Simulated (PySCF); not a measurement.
Isomers of C5H7NOSi. Method: PBE0-D3(BJ)/def2-SVP geometry optimisation, gas phase in PySCF. One conformer each; no zero-point energy, no entropy. No frequencies were run at this level. Point groups hold within 0.08 Å.

Question: Order them by energy at this level, lowest first, and give relative energies in kcal/mol.
A. `[SiH3:1][O:2][c:3]1[cH:4][cH:5][cH:6][cH:7][n:8]1` with Si1–O2–C3–C4 180°
B. `[O:1]=[C:2]=[N:3][SiH:4]1[CH2:5][CH:6]=[CH:7][CH2:8]1` with N3–Si4–C5–C6 106°, Si4–C5–C6–C7 7°, C6–C7–C8–Si4 -7°, N3–Si4–C8–C7 -106° (1-isocyanato-1-silacyclopent-3-ene)
C. `[O:1]=[CH:2][NH:3][C:4]1=[CH:5][SiH2:6][CH:7]=[CH:8]1` with O1–C2–N3–C4 0°, C2–N3–C4–C5 1°
D. `[SiH3:1][O:2][c:3]1[cH:4][cH:5][n:6][cH:7][cH:8]1` with Si1–O2–C3–C4 178°

Answer: B (0.0), A (4.7), D (14.4), C (39.4).

As drawn, the lowest has cumulated double bonds and a C=N bond, which the highest lacks; the highest has an N–H bond and a C(=O)–N unit, which the lowest lacks.

```csv
SMILES,E (Eh),E rel (kcal/mol),dipole (D),point group,"A, B, C (MHz)"
O=C=N[SiH]1CC=CC1,-613.44345,0.0,2.55,Cs,"3672, 945.5, 912.1"
[SiH3]Oc1ccccn1,-613.43591,4.7,1.81,Cs,"4810, 1151, 939.4"
[SiH3]Oc1ccncc1,-613.42043,14.4,2.72,–,"5095, 1027, 863.3"
O=CNC1=C[SiH2]C=C1,-613.38064,39.4,3.85,Cs,"4119, 1092, 872.1"
```

Question: How do the relative energies change in single points at PBE0/pcSseg-1 (no added dispersion term) on the same geometries?

Answer: 
```tsv
SMILES	PBE0-D3(BJ)/def2-SVP (kcal/mol)	PBE0/pcSseg-1 (kcal/mol)	shift
O=C=N[SiH]1CC=CC1	0.0	0.0	0.0
[SiH3]Oc1ccccn1	4.7	7.9	+3.2
[SiH3]Oc1ccncc1	14.4	17.5	+3.1
O=CNC1=C[SiH2]C=C1	39.4	41.6	+2.2
```

Each column counts from its own lowest isomer. The order is unchanged; the largest shift is 3.2 kcal/mol.

Wall time of the runs with 15 atoms in the input: PBE0/pcSseg-1 NMR shielding (4 runs), 17 to 53 s each; PBE0-D3(BJ)/def2-SVP geometry optimisation (4 runs), 55 s to 3.2 min each. They ran on one thread of Arm Neoverse N1 (where recorded). This isn't a like-for-like benchmark. Some hosts were shared with other jobs, which can slow a run.
